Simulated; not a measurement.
Results of a calculation; reference values are marked as such.
Question: Species: No46+. Configuration: [Kr] 4d10 4f10. Code: a radial shooting solver on a logarithmic mesh with Libxc functionals. Model: non-relativistic Kohn-Sham, TPSS, spin-polarised, spherical densities, point nucleus; open shells are filled with parallel spins first (spin-orbit coupling, left out, can overturn this in heavy ions); meta-GGA in the generalised Kohn-Sham scheme; relativity is left out, which matters for an element this heavy. Some entries of the table are withheld. Estimate them.

orbital  occ.  eigenvalue (eV)  <r^2> (bohr^2)
1s down     1        -126410.9       0.0002930
1s up       1        -126410.9       0.0002930
2s up       1        -23919.16        0.004461
2s down     1        -23918.81        0.004461
2p up       3        -23275.95        0.003267
2p down     3        -23275.74        0.003267
3s up       1        -7572.645         0.02622
3s down     1        -7563.974         0.02619
3p up       3        -7254.577         0.02378
3p down     3        -7246.779         0.02375
3d up       5        -6664.607         0.01780
3d down     5        -6659.033         0.01777
4s up       1        -3219.646          0.1067
4s down     1        -3212.017          0.1069
4p up       3              (1)          0.1050
4p down     3              (2)          0.1052
4d up       5        -2785.516         0.09916
4d down     5        -2776.827         0.09946
4f up       7        -2404.183             (3)
4f down     3        -2393.327             (4)

Answer: 
(1) 4p up eigenvalue (eV): -3067.067
(2) 4p down eigenvalue (eV): -3059.184
(3) 4f up <r^2> (bohr^2): 0.08283
(4) 4f down <r^2> (bohr^2): 0.08321

Time and hardware: the run behind this needed 0.22 s of wall time on one thread (processor not recorded).
